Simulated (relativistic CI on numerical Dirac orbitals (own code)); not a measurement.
**Inner-shell lines of Fm⁷⁹⁺**

Calculated at this level of theory: Dirac-Coulomb-Breit CI, KLI orbitals optimised for each configuration, QED by a radiative potential, unscaled Slater integrals (own radial code, finite nucleus).

CI space (outside the closed core 1s2 2p6 3s2 3p6): 2s²3d³, 2s3d³4p. Levels of other configurations are missing.

The table holds the strongest lines. The upper levels have an inner-shell vacancy. Auger decay, open to those above the ionisation limit, is not computed, and radiative decays to configurations outside the model are missing too. Absolute energies can be off by a few tenths of a per cent, so close lines can change order. LS names give the leading component, which can be well under half, for lower levels too. Brackets number the levels in order of energy.

```csv
λ (Å),Upper,Lower,A (s⁻¹),gA (s⁻¹)
0.44961,2s3d³4p ²F°5/2 [21],2s²3d³ ²D3/2 [1],5.91e+14,3.55e+15
0.449582,2s3d³4p ⁴H°9/2 [30],2s²3d³ ²G7/2 [5],4.13e+14,4.13e+15
0.449546,2s3d³4p ⁶G°7/2 [24],2s²3d³ ⁴F5/2 [2],5.25e+14,4.20e+15
0.449545,2s3d³4p ²H°11/2 [29],2s²3d³ ²H9/2 [4],5.89e+14,7.06e+15
0.44951,2s3d³4p ²F°7/2 [43],2s²3d³ ²D5/2 [7],5.81e+14,4.65e+15
0.449422,2s3d³4p ²G°9/2 [33],2s²3d³ ²H9/2 [4],3.97e+14,3.97e+15
0.449417,2s3d³4p ⁴G°11/2 [56],2s²3d³ ⁴F9/2 [9],5.60e+14,6.72e+15
0.449409,2s3d³4p ²I°13/2 [60],2s²3d³ ²H11/2 [11],5.88e+14,8.24e+15
0.449402,2s3d³4p ⁶G°9/2 [54],2s²3d³ ⁴F7/2 [8],4.92e+14,4.92e+15
0.449331,2s3d³4p ⁴G°11/2 [63],2s²3d³ ²H11/2 [11],3.01e+14,3.61e+15
0.449313,2s3d³4p ²G°9/2 [72],2s²3d³ ²F7/2 [14],5.08e+14,5.08e+15
0.449312,2s3d³4p ⁴H°7/2 [37],2s²3d³ ²G7/2 [5],3.90e+14,3.12e+15
0.449295,2s3d³4p ⁴F°5/2 [64],2s²3d³ ⁴P3/2 [10],5.44e+14,3.27e+15
0.44922,2s3d³4p ²F°5/2 [86],2s²3d³ ²D3/2 [16],5.85e+14,3.51e+15
0.449216,2s3d³4p ⁴G°11/2 [125],2s²3d³ ²G9/2 [17],5.91e+14,7.10e+15
0.449209,2s3d³4p ²F°5/2 [40],2s²3d³ ²G7/2 [5],4.94e+14,2.96e+15
0.449154,2s3d³4p ²G°7/2 [41],2s²3d³ ²H9/2 [4],3.90e+14,3.12e+15
0.449121,2s3d³4p ²F°7/2 [141],2s²3d³ ²D5/2 [19],5.92e+14,4.74e+15
0.449076,2s3d³4p ²D°5/2 [134],2s²3d³ ²P3/2 [18],5.69e+14,3.41e+15
0.449009,2s3d³4p ²I°11/2 [74],2s²3d³ ²H11/2 [11],3.01e+14,3.61e+15
0.448968,2s3d³4p ⁴D°7/2 [69],2s²3d³ ⁴F9/2 [9],4.15e+14,3.32e+15
0.448941,2s3d³4p ²G°9/2 [79],2s²3d³ ²H11/2 [11],5.37e+14,5.37e+15
0.448764,2s3d³4p ²F°7/2 [130],2s²3d³ ²G9/2 [17],5.94e+14,4.75e+15
0.448733,2s3d³4p ²G°9/2 [131],2s²3d³ ²G9/2 [17],3.16e+14,3.16e+15
0.439994,2s3d³4p ²H°11/2 [159],2s²3d³ ²H11/2 [11],3.20e+14,3.84e+15
0.43989,2s3d³4p ²H°9/2 [117],2s²3d³ ²G7/2 [5],4.01e+14,4.01e+15
0.439862,2s3d³4p ²H°11/2 [114],2s²3d³ ²H9/2 [4],3.59e+14,4.30e+15
0.439831,2s3d³4p ²F°7/2 [135],2s²3d³ ²D5/2 [7],4.06e+14,3.25e+15
0.439818,2s3d³4p ⁴F°9/2 [212],2s²3d³ ²G9/2 [17],3.42e+14,3.42e+15
0.439814,2s3d³4p ⁴D°7/2 [213],2s²3d³ ²G9/2 [17],4.46e+14,3.57e+15
0.439786,2s3d³4p ²F°5/2 [208],2s²3d³ ²D3/2 [16],5.45e+14,3.27e+15
0.439683,2s3d³4p ⁴G°11/2 [168],2s²3d³ ⁴F9/2 [9],3.70e+14,4.44e+15
0.439679,2s3d³4p ²G°9/2 [197],2s²3d³ ²F7/2 [14],3.03e+14,3.03e+15
0.439644,2s3d³4p ²I°13/2 [184],2s²3d³ ²H11/2 [11],4.16e+14,5.82e+15
0.439481,2s3d³4p ⁴G°11/2 [214],2s²3d³ ²G9/2 [17],4.11e+14,4.94e+15
```

The calculation behind this took 0.45 s of wall time on one thread (processor not recorded).
